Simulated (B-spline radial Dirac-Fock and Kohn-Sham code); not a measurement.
## Compton profile of Fm⁺

System: Fm⁺ in the configuration [Rn] 5f10 6d2 7s1 (not the ground configuration).

Input file task.json (cfg lists n, l and occupation; rrms is the nuclear radius in fm):

```json
{"items": [{
  "Z": 100,
  "q": 1,
  "cfg": [[1, 0, 2], [2, 0, 2], [2, 1, 6], [3, 0, 2], [3, 1, 6], [3, 2, 10], [4, 0, 2], [4, 1, 6], [4, 2, 10], [4, 3, 14], [5, 0, 2], [5, 1, 6], [5, 2, 10], [5, 3, 10], [6, 0, 2], [6, 1, 6], [6, 2, 2], [7, 0, 1]],
  "A": 257,
  "rrms": 5.8852,
  "do": ["scatter"],
  "s": [0.0, 0.05, 0.1, 0.15, 0.2, 0.25, 0.3, 0.35, 0.4, 0.45, 0.5, 0.6, 0.7, 0.8, 0.9, 1.0, 1.1, 1.2, 1.4, 1.6, 1.8, 2.0, 2.5, 3.0, 3.5, 4.0, 5.0, 6.0],
  "pz": [0, 0.1, 0.14, 0.21, 0.3, 0.44, 0.63, 0.91, 1.3, 1.9, 2.8, 4.0, 5.8, 8.3, 12.0, 17.0, 25.0, 36.0, 53.0, 76.0, 110.0],
  "hv_scatter": [1000, 5000, 17479.3, 20000, 30000, 50000, 100000, 1000000]
}]}
```

Command: `python xray_run.py task.json out`

These are calculated numbers from an atomic code on a B-spline grid; the model is the impulse approximation on Dirac-Fock densities. pz is in atomic units of momentum; subshell profiles are per electron, for a selection of subshells; open shells are spread over both j values by their weights.

```
  pz   J total   J 4d3/2   J 6p1/2   J 6d5/2   J 7s1/2
   0     11.62    0.0515     0.318     0.461      1.41
 0.1     11.49    0.0515     0.318     0.461      1.29
0.14     11.38    0.0515     0.318     0.461      1.19
0.21     11.12    0.0515     0.317     0.460     0.968
 0.3     10.75    0.0515     0.316     0.458     0.660
0.44     10.20    0.0515     0.312     0.444     0.292
0.63     9.583    0.0515     0.298     0.391    0.0937
0.91     8.645    0.0515     0.255     0.264    0.0686
 1.3     7.316    0.0515     0.168     0.113    0.0422
 1.9     5.975    0.0514    0.0595    0.0220   0.00789
 2.8     4.786    0.0512    0.0177   0.00490   0.00454
   4     3.373    0.0499    0.0148   0.00402   0.00173
 5.8     2.208    0.0436   0.00370   0.00100  0.000527
 8.3     1.548    0.0276   0.00184  0.000350  0.000272
  12    0.9090   0.00843  0.000640  0.000194  6.67e-05
  17    0.4880   0.00230  0.000196  3.46e-05  3.72e-05
  25    0.2214   0.00191  9.48e-05  2.50e-05  6.43e-06
  36   0.09367  0.000706  1.36e-05  9.04e-06  4.29e-06
  53   0.03365  0.000101  1.03e-05  1.14e-06    < 1e-6
  76   0.01257  9.80e-06  4.43e-06    < 1e-6    < 1e-6
 110  0.004580    < 1e-6  1.08e-06    < 1e-6    < 1e-6
```

J(0) = 11.62. The 6p3/2 subshell gives the largest part, 13 %.

Mean momentum ⟨p⟩ by subshell (a.u.): 1s1/2 132, 2s1/2 46.8, 2p1/2 60.3, 2p3/2 45.6, 3s1/2 22.8, 3p1/2 27.1, 3p3/2 22.7, 3d3/2 27.3, 3d5/2 26.0, 4s1/2 12.3, 4p1/2 13.8, 4p3/2 12.1, 4d3/2 13.6, 4d5/2 13.1, 4f5/2 14.5, 4f7/2 14.3, 5s1/2 6.34, 5p1/2 6.85, 5p3/2 6.00, 5d3/2 6.18, 5d5/2 5.93, 5f5/2 5.04, 5f7/2 4.91, 6s1/2 2.72, 6p1/2 2.77, 6p3/2 2.25, 6d3/2 1.62, 6d5/2 1.53, 7s1/2 0.793.
